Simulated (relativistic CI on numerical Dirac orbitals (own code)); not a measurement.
# No⁸⁸⁺: q coefficients and field-shift factors

Computed by Dirac-Coulomb-Breit CI, KLI orbitals optimised for each configuration, derivatives by finite differences, unscaled Slater integrals, QED left out (own radial code, finite nucleus).

CI space (outside the closed core [Ne]): 3s²3p², 3s²3p3d, 3s3p³, 3s²3d², 3p⁴, 3s3p²3d, 3p²3d², 3s3p3d². Levels of other configurations are missing.

With x = (α/α₀)² − 1 an excitation energy changes as ω = ω₀ + qx; K = 2q/ω₀ is the relative enhancement. Terms are leading LS components, so labels can repeat. The field-shift factor is F = δν/δ⟨r²⟩ for the transition from the lowest level.

Lowest level 3s²3p² ³P0.

| Level | ω₀ (cm⁻¹) | q (cm⁻¹) | F (GHz/fm²) |
| --- | --- | --- | --- |
| 3s²3p² ³P1 | 14286346 | 2.241e+07 | -20800 |
| 3s²3p² ¹D2 | 14387190 | 2.238e+07 | -20800 |
| 3s3p³ ³P°2 | 16768087 | 2.333e+07 | -124000 |
| 3s²3p3d ³F°2 | 16989269 | 2.266e+07 | -26200 |
| 3s3p³ ¹P°1 | 17003962 | 2.31e+07 | -89000 |
| 3s²3p3d ³D°1 | 17691519 | 2.308e+07 | -62500 |
| 3s3p²3d ³D1 | 19526342 | 2.364e+07 | -130000 |
| 3s3p²3d ³D2 | 19624421 | 2.367e+07 | -130000 |
| 3s²3p3d ³P°2 | 20098628 | 2.571e+07 | -20800 |
| 3s²3p3d ³F°3 | 20131513 | 2.572e+07 | -20000 |
| 3s3p²3d ³D3 | 22586430 | 2.67e+07 | -130000 |
| 3s3p²3d ³D2 | 22770354 | 2.677e+07 | -130000 |
| 3s²3p² ³P2 | 28786731 | 4.489e+07 | -42700 |

At this charge energies of transitions that change n are usually good to better than 1 %, and those within a shell (Δn = 0) to a few per cent.

Problem. Which transition from the lowest level has the largest |K|?

Solution. 3s²3p² ³P1 at 14286346 cm⁻¹, K = 3.14.
